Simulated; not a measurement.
Reactions of `[NH2][SnH]([NH2])[NH2]`.

Calculated with an electronic-structure code (gas phase, PBE0-D4/def2-TZVP geometries, no zero-point term in ΔE). CCSD(T)/CBS adds triple-zeta CCSD(T) − MP2 to the extrapolated MP2 energy (def2 sets, frozen cores). This one scheme is used for every species, atoms too. Functionals use def2-TZVPP. No spin–orbit coupling; open shells (•) take unrestricted orbitals. Spin–orbit coupling would lower the free atoms: strongly for Sn. Elements past krypton have def2 core potentials. Bonds to Sn are less sure, by a few kJ/mol each and by 10 to 20 or more in all where they break to atoms, as the def2 sets lack core-valence functions. Each species was taken in one conformer, which may not be the lowest.

```
                                                                            reaction  r2SCAN-D4 (kJ/mol)
                            `[NH2][SnH]([NH2])[NH2]` + H₂ → `[NH2][SnH2][NH2]` + NH₃                 -14
`[NH2][SnH]([NH2])[NH2]` + `F[C](F)F`• → `[NH2][Sn]([NH2])[NH2]`• + trifluoromethane                -166
                                        `[NH2][SnH]([NH2])[NH2]` → 7 H• + 3 N• + Sn•                3352
                                   `[NH2][SnH]([NH2])[NH2]` → NH₃ + `[NH2][Sn][NH2]`                 -39
                            `[NH2][SnH]([NH2])[NH2]` → H• + `[NH2][Sn]([NH2])[NH2]`•                 282
```

Question: Give the CCSD(T)/CBS values in the same order. (Best estimate.)

Answer: The calculation gave: -10, -160, 3421, -30, 319 kJ/mol.

Largest T1 diagnostic: 0.018, for `[NH2][Sn]([NH2])[NH2]`•.

Wall times of runs on species here (2 to 11 atoms): PBE0-D4/def2-TZVPP single point (8 runs), 0.05 to 7.5 s each; PBE0-D4/def2-TZVP vibrational analysis (7 runs), 0.15 s to 2.3 min each. They ran on 2 to 4 threads of various AMD EPYC, Arm Neoverse and Intel Xeon processors (where recorded). Some hosts were shared, and the program was a development build.
